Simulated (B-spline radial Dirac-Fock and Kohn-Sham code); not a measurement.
**Core-level shifts of neptunium with charge state**

Level of theory: multi-electron Dirac-Fock with separately optimised hole states, Breit and Lamb-shift corrections added in first order; an atomic code on a B-spline grid. Each ion is free and in its tabulated ground configuration. Correlation energy is missing from these numbers.

Reference: Np¹¹⁺, [Xe] 4f14 5d10 6s2 6p2, with 2s 22618.9 eV, 3s 5934.9 eV, 3p3/2 4628.6 eV, 4d3/2 1004.4 eV, 5p1/2 452.8 eV. Shifts from it, in eV (a dash: the subshell is empty, belongs to an open shell averaged over j, or its hole state is left out as unreliable):

| ion | configuration | 2s | 3s | 3p3/2 | 4d3/2 | 5p1/2 |
| --- | --- | --- | --- | --- | --- | --- |
| Np¹²⁺ | [Xe] 4f14 5d10 6s2 6p1 | +20.6 | +20.2 | +20.2 | +19.9 | +19.0 |
| Np¹³⁺ | [Xe] 4f14 5d10 6s2 | +41.7 | +41.0 | +40.9 | +40.2 | +38.3 |
| Np¹⁴⁺ | [Xe] 4f14 5d10 6s1 | +64.8 | +63.7 | +63.8 | +62.8 | +59.8 |
| Np¹⁵⁺ | [Xe] 4f14 5d10 | +88.7 | +87.2 | +87.3 | +85.8 | +81.6 |
| Np¹⁶⁺ | [Xe] 4f14 5d9 | ? | ? | ? | ? | ? |

Task: Give the missing shifts for Np¹⁶⁺.

Result: 2s +123.0, 3s +120.6, 3p3/2 +120.6, 4d3/2 +117.7, 5p1/2 +109.6 (eV).

Values without a named source are computed, but for edge energies of neutral atoms, which are taken from tables.
